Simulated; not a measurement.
The numbers below are computed, except where a source is named.
Ionisation ladder of zirconium, from Zr22+ to Zr39+. Each ion is in the ground configuration listed by NIST, and IE = E(next ion) - E(this ion), with E = 0 for the bare nucleus. Level of theory: scalar-relativistic Kohn-Sham, LDA (Slater exchange, VWN5 correlation), spin-polarised, spherical densities, finite nucleus; open shells are filled with parallel spins first (spin-orbit coupling, left out, can overturn this in heavy ions); Fermi nuclear charge, rms radius 4.2694 fm (a radial shooting solver on a logarithmic mesh with Libxc functionals).

| species | configuration | E (hartree) | IE, Delta-SCF (eV) | -e(HOMO) (eV) | HOMO | <r> HOMO (bohr) | IE, NIST (eV) | kind | error (eV) |
|---|---|---|---|---|---|---|---|---|---|
| Zr22+ | [Ar] | -3303.01721 | 1098.6 | 1071.7 | 3p | 0.403 | 1092 | semi-emp. | +6.6 |
| Zr23+ | [Ne] 3s2 3p5 | -3262.64318 | 1153.2 | 1126.2 | 3p down | 0.399 | 1145 | semi-emp. | +8.5 |
| Zr24+ | [Ne] 3s2 3p4 | -3220.26452 | 1207.4 | 1180.7 | 3p down | 0.395 | 1205 | semi-emp. | +2.0 |
| Zr25+ | [Ne] 3s2 3p3 | -3175.89230 | 1278.2 | 1249.9 | 3p up | 0.390 | 1277 | semi-emp. | +1.2 |
| Zr26+ | [Ne] 3s2 3p2 | -3128.91870 | 1335.4 | 1307.1 | 3p up | 0.386 | 1344 | semi-emp. | -8.6 |
| Zr27+ | [Ne] 3s2 3p1 | -3079.84190 | 1392.3 | 1364.3 | 3p up | 0.382 | 1392 | semi-emp. | +0.3 |
| Zr28+ | [Ne] 3s2 | -3028.67678 | 1524.2 | 1499.2 | 3s | 0.391 | 1525 | semi-emp. | -0.9 |
| Zr29+ | [Ne] 3s1 | -2972.66470 | 1585.3 | 1560.5 | 3s up | 0.388 | 1582.4 | semi-emp. | +2.9 |
| Zr30+ | [Ne] | -2914.40637 | 3813.4 | 3734.5 | 2p | 0.138 | 3788 | semi-emp. | +25.4 |
| Zr31+ | [He] 2s2 2p5 | -2774.26799 | 3972.7 | 3894.0 | 2p down | 0.137 | 3950 | semi-emp. | +22.7 |
| Zr32+ | [He] 2s2 2p4 | -2628.27229 | 4130.2 | 4052.9 | 2p down | 0.136 | 4127 | semi-emp. | +3.2 |
| Zr33+ | [He] 2s2 2p3 | -2476.48889 | 4345.8 | 4262.4 | 2p up | 0.133 | 4300 | semi-emp. | +45.8 |
| Zr34+ | [He] 2s2 2p2 | -2316.78356 | 4514.0 | 4430.8 | 2p up | 0.132 | 4553 | semi-emp. | -39.0 |
| Zr35+ | [He] 2s2 2p1 | -2150.89540 | 4680.1 | 4598.4 | 2p up | 0.131 | 4744 | semi-emp. | -63.9 |
| Zr36+ | [He] 2s2 | -1978.90592 | 4985.8 | 4924.3 | 2s | 0.152 | 4991 | semi-emp. | -5.2 |
| Zr37+ | [He] 2s1 | -1795.68175 | 5146.5 | 5085.0 | 2s up | 0.151 | 5146.9 | theory | -0.5 |
| Zr38+ | [He] | -1606.55203 | 21511 | 21263 | 1s | 0.0368 | 21516.5 | theory | -5.5 |
| Zr39+ | 1s1 | -816.03891 | 22206 | 21955 | 1s up | 0.0365 | 22236.7 | theory | -31.2 |

Reference values: NIST Atomic Spectra Database (exp. = measured, semi-emp. = semi-empirical, theory = theoretical value adopted there). Errors are taken from the NIST values before rounding. The ionisation energy per charge of the ion left behind rises most, in proportion, at Zr38+ ([He]), from 135.43 to 551.56 eV. Against the entries that are not theoretical the mean signed error is +0.1 % and the largest -1.3 %. Open shells are spherical and high-spin; term and fine-structure splittings are not resolved.

Cost: 18 timed runs behind this needed 0.03 to 0.1 s of wall time each (median 0.08 s), on one thread (processor not recorded).
